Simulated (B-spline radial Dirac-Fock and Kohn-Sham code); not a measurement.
# Elastic and transport cross sections of berkelium for positrons

Model: relativistic (Dirac) partial waves in the static field of the Dirac-Fock atom, without polarisation or absorption potentials. Program: a radial B-spline solver. Below a few hundred eV the neglected polarisation potential matters, most of all at small angles. σ_tr1 and σ_tr2 weight the cross section with 1 − P₁ and 1 − P₂ of cos θ; "backward" is the share scattered beyond 90°.

| energy (eV) | σ (a₀²) | σ_tr1 (a₀²) | σ_tr2 (a₀²) | σ/σ_tr1 | backward (%) |
| --- | --- | --- | --- | --- | --- |
| 148 | 26.0 | 4.34 | 7.33 | 5.98 | 4.9 |
| 176 | 24.3 | 3.87 | 6.57 | 6.28 | 4.6 |
| 358 | 18.3 | 2.36 | 4.11 | 7.79 | 3.5 |
| 426 | 17.1 | 2.07 | 3.64 | 8.25 | 3.3 |
| 800 | 13.2 | 1.26 | 2.30 | 10.4 | 2.4 |
| 914 | 12.4 | 1.13 | 2.07 | 11.0 | 2.3 |
| 2300 | 8.24 | 0.491 | 0.955 | 16.8 | 1.3 |
| 3200 | ? | ? | ? | ? | ? |
| 3250 | 7.01 | 0.348 | 0.691 | 20.1 | 1.0 |
| 3930 | 6.40 | 0.286 | 0.574 | 22.3 | 0.90 |
| 4470 | 6.01 | 0.250 | 0.505 | 24.0 | 0.83 |
| 5280 | 5.53 | 0.210 | 0.427 | 26.4 | 0.74 |
| 7080 | 4.77 | 0.152 | 0.315 | 31.3 | 0.60 |
| 7600 | 4.59 | 0.141 | 0.292 | 32.6 | 0.57 |
| 14900 | 3.19 | 0.0638 | 0.138 | 50.0 | 0.32 |
| 18200 | 2.85 | 0.0497 | 0.109 | 57.4 | 0.26 |

Q: Fill in the row for 3.2 keV.

A: σ = 7.06 a₀², σ_tr1 = 0.354 a₀², σ_tr2 = 0.701 a₀², σ/σ_tr1 = 20.0, backward 1.0 %. The ratio σ/σ_tr1 is roughly the number of elastic collisions that randomise the direction.

Values without a named source are computed, but for edge energies of neutral atoms, which are taken from tables.
